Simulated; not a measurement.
The numbers below are computed, except where a source is named.
All-electron atom: S IV in [Ne] 3s2 4p1 (not the ground configuration).

Level of theory: non-relativistic Kohn-Sham, LDA (Slater exchange, VWN5 correlation), spin-polarised, spherical densities, point nucleus; open shells are filled with parallel spins first (a radial shooting solver on a logarithmic mesh with Libxc functionals).

Energy parts (eV):
part                      energy
total                 -10701.263
kinetic                10681.305
electron-nucleus      -24883.956
Hartree                 4120.636
exchange-correlation    -619.248

Orbitals (lengths in bohr, moments of r in powers of bohr; <r^-3> diverges for s and p1/2):
orbital  occ.  eigenvalue (eV)  <r^-3>
1s up       1        -2441.678       -
1s down     1        -2441.615       -
2s up       1        -259.9219       -
2s down     1        -259.8500       -
2p up       3        -207.1655   81.11
2p down     3        -207.0778   81.12
3s up       1         -57.9243       -
3s down     1         -57.6556       -
4p up       1         -19.0154   2.484
4p down     0         -18.0396   2.430

The highest occupied level is 4p up at -19.015 eV. The electron density at the nucleus is 2662 e/bohr^3. The spin density at the nucleus is -0.04629 e/bohr^3 (1s -0.03366, 2s -0.00906, 3s -0.00357), a Fermi contact field of -2.43 T. Summed over all electrons, <r^2> = 22.24 bohr^2, which gives a Langevin (diamagnetic) susceptibility term of -17.6 x 10^-6 cm^3/mol. The density falls to 0.001 e/bohr^3 at r = 4.50 bohr. Spin moment in Bohr magnetons: 1.

The run behind this needed 0.09 s (wall time) on one thread (processor not recorded).
